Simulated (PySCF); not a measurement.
PySCF job for BH4, SMILES [BH4-], charge -1, CAM-B3LYP/def2-TZVPD. Geometry optimised at B3LYP-D3(BJ)/def2-TZVPD.

```python
import numpy as np
from pyscf import gto, scf, dft, lo
from pyscf.data import radii
from pyscf.prop.polarizability import rks as pol

mol = gto.M(
    atom='''
    B     0.00000000    0.00000000    0.00000000
    H     0.71438869   -0.71438869   -0.71438869
    H    -0.71438869   -0.71438869    0.71438869
    H    -0.71438869    0.71438869   -0.71438869
    H     0.71438869    0.71438869    0.71438869
    ''',
    basis='def2-TZVPD',
    charge=-1,
    spin=0,
    symmetry=True,
    max_memory=1600,
    verbose=4,
)
mf = dft.RKS(mol, xc='cam-b3lyp').density_fit(auxbasis='def2-universal-jkfit')
mf.grids.level = 3
mf.conv_tol = 1e-10
mf.max_cycle = 100
mf.kernel()
mf.analyze()

# [left out here: the lines that compute and print the populations, bond orders and multipoles]
```

It prints:

```
PySCF version 2.14.0

[INPUT] verbose = 4
[INPUT] num. atoms = 5
[INPUT] num. electrons = 10
[INPUT] charge = -1
[INPUT] spin (= nelec alpha-beta = 2S) = 0
[INPUT] symmetry True subgroup None
[INPUT] Mole.unit = angstrom
[INPUT] Symbol           X                Y                Z      unit          X                Y                Z       unit  Magmom
[INPUT]  1 B      0.000000000000   0.000000000000   0.000000000000 AA    0.000000000000   0.000000000000   0.000000000000 Bohr   0.0
[INPUT]  2 H      0.714388690000  -0.714388690000  -0.714388690000 AA    1.349998970587  -1.349998970587  -1.349998970587 Bohr   0.0
[INPUT]  3 H     -0.714388690000  -0.714388690000   0.714388690000 AA   -1.349998970587  -1.349998970587   1.349998970587 Bohr   0.0
[INPUT]  4 H     -0.714388690000   0.714388690000  -0.714388690000 AA   -1.349998970587   1.349998970587  -1.349998970587 Bohr   0.0
[INPUT]  5 H      0.714388690000   0.714388690000   0.714388690000 AA    1.349998970587   1.349998970587   1.349998970587 Bohr   0.0

nuclear repulsion = 10.1246934443297
point group symmetry = Td, use subgroup D2
symmetry origin: [0. 0. 0.]
symmetry axis x: [1.00000000e+00 9.61481343e-17 2.88444403e-16]
symmetry axis y: [-9.61481343e-17  1.00000000e+00 -9.61481343e-17]
symmetry axis z: [-2.88444403e-16  9.61481343e-17  1.00000000e+00]
num. orbitals of irrep A = 22
num. orbitals of irrep B1 = 17
num. orbitals of irrep B2 = 17
num. orbitals of irrep B3 = 17
number of shells = 33
number of NR pGTOs = 96
number of NR cGTOs = 73
basis = def2-TZVPD
ecp = {}


******** <class 'pyscf.df.df_jk.DFSymAdaptedRKS'> ********
method = DFSymAdaptedRKS
initial guess = minao
damping factor = 0
level_shift factor = 0
DIIS = <class 'pyscf.scf.diis.CDIIS'>
diis_start_cycle = 1
diis_space = 8
diis_damp = 0
SCF conv_tol = 1e-10
SCF conv_tol_grad = None
SCF max_cycles = 100
direct_scf = False
XC library pyscf.dft.libxc version 7.1.2
    S. Lehtola, C. Steigemann, M. J. T. Oliveira, and M. A. L. Marques,  SoftwareX 7, 1–5 (2018)
XC functionals = cam-b3lyp
    T. Yanai, D. P. Tew, and N. C. Handy,  Chem. Phys. Lett. 393, 51 (2004)
radial grids:
    Treutler-Ahlrichs [JCP 102, 346 (1995); DOI:10.1063/1.469408] (M4) radial grids

becke partition: Becke, JCP 88, 2547 (1988); DOI:10.1063/1.454033
pruning grids: <function nwchem_prune>
grids dens level: 3
symmetrized grids: True
atomic radii adjust function: <function treutler_atomic_radii_adjust>
small_rho_cutoff = 0
Freeze 0 electrons in irreps []
    10 free electrons in irreps A B1 B2 B3
Set gradient conv threshold to 1e-05
Initial guess from minao.
tot grids = 53280
******** <class 'pyscf.df.df.DF'> ********
auxbasis = def2-universal-jkfit
Create RSH-DF object <pyscf.df.df.DF object> for omega=0.33
******** <class 'pyscf.df.df.DF'> ********
auxbasis = auxmol.basis = def2-universal-jkfit
init E= -26.9010507457637
HOMO (B1) = -0.369375150641946  LUMO (A) = 0.0144462072447897  gap/eV = 10.44431
cycle= 1 E= -27.1901747622787  delta_E= -0.289  |g|= 0.344  |ddm|= 1.25
HOMO (B3) = -0.0420192843265457  LUMO (A) = 0.170404486774281  gap/eV = 5.78035
cycle= 2 E= -27.2179730518662  delta_E= -0.0278  |g|= 0.265  |ddm|= 0.544
HOMO (B3) = -0.118198669906275  LUMO (A) = 0.164281202653772  gap/eV = 7.68667
cycle= 3 E= -27.2426402150428  delta_E= -0.0247  |g|= 0.00767  |ddm|= 0.174
HOMO (B1) = -0.124091400799931  LUMO (A) = 0.163336939948818  gap/eV = 7.82132
cycle= 4 E= -27.2426709374971  delta_E= -3.07e-05  |g|= 0.00124  |ddm|= 0.0331
HOMO (B1) = -0.124643020647014  LUMO (A) = 0.16317942820776  gap/eV = 7.83205
cycle= 5 E= -27.2426718487459  delta_E= -9.11e-07  |g|= 9.4e-05  |ddm|= 0.0083
HOMO (B2) = -0.124637508467089  LUMO (A) = 0.16316986148796  gap/eV = 7.83164
cycle= 6 E= -27.2426718560529  delta_E= -7.31e-09  |g|= 1.13e-05  |ddm|= 0.00093
HOMO (B2) = -0.124639955986492  LUMO (A) = 0.163168522507016  gap/eV = 7.83167
cycle= 7 E= -27.2426718561539  delta_E= -1.01e-10  |g|= 5.05e-07  |ddm|= 0.000106
HOMO (B1) = -0.124640133019538  LUMO (A) = 0.163168512944122  gap/eV = 7.83167
cycle= 8 E= -27.2426718561536  delta_E= 2.84e-13  |g|= 5.75e-08  |ddm|= 1.78e-06
HOMO (B2) = -0.124640114079284  LUMO (A) = 0.163168516975615  gap/eV = 7.83167
Extra cycle  E= -27.2426718561545  delta_E= -8.67e-13  |g|= 2.19e-08  |ddm|= 2.06e-07
converged SCF energy = -27.2426718561545
**** SCF Summaries ****
Total Energy =                         -27.242671856154502
Nuclear Repulsion Energy =              10.124693444329717
One-electron Energy =                  -57.673638934443019
Two-electron Energy =                   20.306273633958803
Two-electron Coulomb Energy =           25.988143475222149
DFT Exchange-Correlation Energy =       -5.681869841263347
HOMO-LUMO gap [eV] =                     7.831671759522614
Wave-function symmetry = A
occupancy for each irrep:      A   B1   B2   B3
                               2    1    1    1
**** MO energy ****
MO #1 (A #1), energy= -6.51117649702747 occ= 2
MO #2 (A #2), energy= -0.33330841706875 occ= 2
MO #3 (B1 #1), energy= -0.124640114079285 occ= 2
MO #4 (B2 #1), energy= -0.124640114079284 occ= 2
MO #5 (B3 #1), energy= -0.124640114079284 occ= 2
MO #6 (A #3), energy= 0.163168516975615 occ= 0
MO #7 (B1 #2), energy= 0.278737928018733 occ= 0
MO #8 (B2 #2), energy= 0.278737928018763 occ= 0
MO #9 (B3 #2), energy= 0.278737928018753 occ= 0
MO #10 (A #4), energy= 0.283605404512162 occ= 0
MO #11 (A #5), energy= 0.283605404512197 occ= 0
MO #12 (B1 #3), energy= 0.295240419172151 occ= 0
MO #13 (B2 #3), energy= 0.295240419172154 occ= 0
MO #14 (B3 #3), energy= 0.295240419172152 occ= 0
MO #15 (A #6), energy= 0.3368648026514 occ= 0
MO #16 (B1 #4), energy= 0.456822968203061 occ= 0
MO #17 (B2 #4), energy= 0.456822968203068 occ= 0
MO #18 (B3 #4), energy= 0.456822968203063 occ= 0
MO #19 (A #7), energy= 0.468609360874026 occ= 0
MO #20 (B1 #5), energy= 0.503142607839215 occ= 0
MO #21 (B2 #5), energy= 0.503142607839209 occ= 0
MO #22 (B3 #5), energy= 0.503142607839214 occ= 0
MO #23 (A #8), energy= 0.525964784305635 occ= 0
MO #24 (A #9), energy= 0.525964784305657 occ= 0
MO #25 (B1 #6), energy= 0.566184481763904 occ= 0
MO #26 (B2 #6), energy= 0.566184481763982 occ= 0
MO #27 (B3 #6), energy= 0.566184481764016 occ= 0
MO #28 (B1 #7), energy= 0.63457612644116 occ= 0
MO #29 (B2 #7), energy= 0.63457612644121 occ= 0
MO #30 (B3 #7), energy= 0.634576126441162 occ= 0
MO #31 (A #10), energy= 0.656937587743226 occ= 0
MO #32 (B1 #8), energy= 0.786246759063095 occ= 0
MO #33 (B2 #8), energy= 0.786246759063116 occ= 0
MO #34 (B3 #8), energy= 0.786246759063059 occ= 0
MO #35 (A #11), energy= 0.942007200826646 occ= 0
MO #36 (A #12), energy= 0.970300714733124 occ= 0
MO #37 (A #13), energy= 0.970300714733142 occ= 0
MO #38 (B1 #9), energy= 1.0969723713323 occ= 0
MO #39 (B2 #9), energy= 1.0969723713323 occ= 0
MO #40 (B3 #9), energy= 1.09697237133229 occ= 0
MO #41 (A #14), energy= 1.39846281909875 occ= 0
MO #42 (B1 #10), energy= 1.48139263164947 occ= 0
MO #43 (B2 #10), energy= 1.48139263164956 occ= 0
MO #44 (B3 #10), energy= 1.48139263164947 occ= 0
MO #45 (B1 #11), energy= 1.77858639924699 occ= 0
MO #46 (B2 #11), energy= 1.77858639924699 occ= 0
MO #47 (B3 #11), energy= 1.77858639924699 occ= 0
MO #48 (B1 #12), energy= 2.00075370521384 occ= 0
MO #49 (B2 #12), energy= 2.00075370521385 occ= 0
MO #50 (B3 #12), energy= 2.00075370521384 occ= 0
MO #51 (A #15), energy= 2.23419099024594 occ= 0
MO #52 (B1 #13), energy= 2.24241572395113 occ= 0
MO #53 (B2 #13), energy= 2.24241572395114 occ= 0
MO #54 (B3 #13), energy= 2.2424157239511 occ= 0
MO #55 (A #16), energy= 2.25019194746115 occ= 0
MO #56 (A #17), energy= 2.25019194746118 occ= 0
MO #57 (B1 #14), energy= 2.56851057025014 occ= 0
MO #58 (B2 #14), energy= 2.56851057025014 occ= 0
MO #59 (B3 #14), energy= 2.56851057025012 occ= 0
MO #60 (A #18), energy= 2.63713780026865 occ= 0
MO #61 (A #19), energy= 2.63713780026868 occ= 0
MO #62 (B1 #15), energy= 2.86862502584611 occ= 0
MO #63 (B2 #15), energy= 2.86862502584611 occ= 0
MO #64 (B3 #15), energy= 2.86862502584611 occ= 0
MO #65 (A #20), energy= 3.19164662343993 occ= 0
MO #66 (B1 #16), energy= 3.26678115834546 occ= 0
MO #67 (B2 #16), energy= 3.26678115834546 occ= 0
MO #68 (B3 #16), energy= 3.26678115834542 occ= 0
MO #69 (B1 #17), energy= 3.57267039655287 occ= 0
MO #70 (B2 #17), energy= 3.5726703965529 occ= 0
MO #71 (B3 #17), energy= 3.57267039655286 occ= 0
MO #72 (A #21), energy= 3.64459418842966 occ= 0
MO #73 (A #22), energy= 15.0269293503696 occ= 0
 ** Mulliken pop on meta-lowdin orthogonal AOs  **
 ** Mulliken pop  **
pop of  0 B 1s            1.99969
pop of  0 B 2s            0.86662
pop of  0 B 3s            0.00096
pop of  0 B 4s            0.00001
pop of  0 B 5s            0.00020
pop of  0 B 6s            0.00008
pop of  0 B 2px           0.93742
pop of  0 B 2py           0.93742
pop of  0 B 2pz           0.93742
pop of  0 B 3px           0.00001
pop of  0 B 3py           0.00001
pop of  0 B 3pz           0.00001
pop of  0 B 4px           0.00411
pop of  0 B 4py           0.00411
pop of  0 B 4pz           0.00411
pop of  0 B 3dxy          0.00114
pop of  0 B 3dyz          0.00114
pop of  0 B 3dz^2        -0.00000
pop of  0 B 3dxz          0.00114
pop of  0 B 3dx2-y2      -0.00000
pop of  0 B 4dxy          0.00007
pop of  0 B 4dyz          0.00007
pop of  0 B 4dz^2        -0.00000
pop of  0 B 4dxz          0.00007
pop of  0 B 4dx2-y2      -0.00000
pop of  0 B 5dxy          0.00071
pop of  0 B 5dyz          0.00071
pop of  0 B 5dz^2        -0.00000
pop of  0 B 5dxz          0.00071
pop of  0 B 5dx2-y2      -0.00000
pop of  0 B 4f-3          0.00003
pop of  0 B 4f-2          0.00087
pop of  0 B 4f-1          0.00002
pop of  0 B 4f+0          0.00004
pop of  0 B 4f+1          0.00002
pop of  0 B 4f+2         -0.00000
pop of  0 B 4f+3          0.00003
pop of  1 H 1s            1.07256
pop of  1 H 2s            0.00068
pop of  1 H 3s            0.00028
pop of  1 H 2px           0.00003
pop of  1 H 2py           0.00003
pop of  1 H 2pz           0.00003
pop of  1 H 3px           0.00055
pop of  1 H 3py           0.00055
pop of  1 H 3pz           0.00055
pop of  2 H 1s            1.07256
pop of  2 H 2s            0.00068
pop of  2 H 3s            0.00028
pop of  2 H 2px           0.00003
pop of  2 H 2py           0.00003
pop of  2 H 2pz           0.00003
pop of  2 H 3px           0.00055
pop of  2 H 3py           0.00055
pop of  2 H 3pz           0.00055
pop of  3 H 1s            1.07256
pop of  3 H 2s            0.00068
pop of  3 H 3s            0.00028
pop of  3 H 2px           0.00003
pop of  3 H 2py           0.00003
pop of  3 H 2pz           0.00003
pop of  3 H 3px           0.00055
pop of  3 H 3py           0.00055
pop of  3 H 3pz           0.00055
pop of  4 H 1s            1.07256
pop of  4 H 2s            0.00068
pop of  4 H 3s            0.00028
pop of  4 H 2px           0.00003
pop of  4 H 2py           0.00003
pop of  4 H 2pz           0.00003
pop of  4 H 3px           0.00055
pop of  4 H 3py           0.00055
pop of  4 H 3pz           0.00055
 [note: PySCF takes these on meta-Lowdin orbitals]
 ** Mulliken atomic charges  **
charge of    0B =     -0.69890
charge of    1H =     -0.07528
charge of    2H =     -0.07528
charge of    3H =     -0.07528
charge of    4H =     -0.07528

WARN: System has nonzero charge -1; the dipole moment is origin-dependent.
Location of origin: [0. 0. 0.]

Dipole moment(X, Y, Z, Debye):  0.00000, -0.00000, -0.00000
Mulliken charges [-0.6771 -0.0807 -0.0807 -0.0807 -0.0807] spin [0. 0. 0. 0. 0.]
lowdin charges [-0.5623 -0.1094 -0.1094 -0.1094 -0.1094] spin [0. 0. 0. 0. 0.]
meta_lowdin charges [-0.6989 -0.0753 -0.0753 -0.0753 -0.0753] spin [0. 0. 0. 0. 0.]
IAO charges [-0.6924 -0.0769 -0.0769 -0.0769 -0.0769] spin [0. 0. 0. 0. 0.]
bond order B1-H2: Mayer 0.996, Wiberg (Lowdin) 0.985
bond order B1-H3: Mayer 0.996, Wiberg (Lowdin) 0.985
bond order H2-H3: Mayer 0.018, Wiberg (Lowdin) 0.168
bond order B1-H4: Mayer 0.996, Wiberg (Lowdin) 0.985
bond order H2-H4: Mayer 0.018, Wiberg (Lowdin) 0.168
bond order H3-H4: Mayer 0.018, Wiberg (Lowdin) 0.168
bond order B1-H5: Mayer 0.996, Wiberg (Lowdin) 0.985
bond order H2-H5: Mayer 0.018, Wiberg (Lowdin) 0.168
bond order H3-H5: Mayer 0.018, Wiberg (Lowdin) 0.168
bond order H4-H5: Mayer 0.018, Wiberg (Lowdin) 0.168
dipole / D [ 0. -0.  0.] traceless quadrupole (Buckingham) / D A [[ 0.  0. -0.]
 [ 0. -0.  0.]
 [-0.  0. -0.]]
ESP charges [-0.3262 -0.1685 -0.1685 -0.1685 -0.1685]
Isotropic polarizability 37.7434879759
Polarizability anisotropy 5.45176618664e-13
```

The calculation finished and met its thresholds.

Cost: around 5 core-seconds (rough).
